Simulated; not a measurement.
Ideal-gas functions of FH3SeSi2 (`F[SiH]1[SiH2][Se]1`) at 400 K and 1 bar, from a frequency run at PBE0-D4/def2-TZVP.

Molar mass 157.15 g/mol, point group C1 (symmetry number 1), electronic degeneracy 1, moments of inertia 135.083, 235.884, 334.256 u Å². Harmonic wavenumbers (cm⁻¹, unscaled): 172, 204, 324, 375, 472, 525, 557, 573, 700, 815, 901, 937, 2233, 2252, 2264.

Use S(trans) = R[1.5 ln M + 2.5 ln T − 1.1517]; rotational temperatures θ = 24.2544 K / I; S(rot) = R[ln(√π/σ · √(T³/θAθBθC)) + 1.5]; for each mode x = 1.438777 ν̃/T, S = R[x/(eˣ − 1) − ln(1 − e⁻ˣ)] and H = RT x/(eˣ − 1); 1 cm⁻¹ = 0.0119627 kJ/mol; R = 8.31446 J/(mol·K).

**Question.** By hand: the entropy, in J/(mol·K).

**Answer.** Translation 178.0. Rotation: θ = 0.1796, 0.1028, 0.0726 K, giving 119.5. Vibration, mode by mode: 12.44, 11.07, 7.50, 6.43, 4.85, 4.16, 3.80, 3.63, 2.54, 1.83, 1.43, 1.29, 0.02, 0.02, 0.02, in all 61.0. Electronic 0.0. Sum 358.5 J/(mol·K).

**Question.** By hand: H − E and G − E in kJ/mol, counted from the electronic energy.

**Answer.** Zero-point energy ½ × 13304 × 0.0119627 = 79.6; thermal vibration 14.6; translation, rotation and pV give 4 RT = 13.3. H − E = 107.5 kJ/mol, and G − E = 107.5 − 400 × 358.5/1000 = -35.9 kJ/mol.

Vibration gives 17 % of the entropy. The sum counts one conformer and one mirror image; others add a mixing term.

Wall-clock times of runs on this molecule (7 atoms): PBE0-D4/def2-TZVP relaxation, 3.4 min; PBE0-D4/def2-TZVP vibrational analysis, 6 min. They ran on 2 threads of Intel Xeon at 2.5 GHz. The hosts were shared, and the program was a development build.
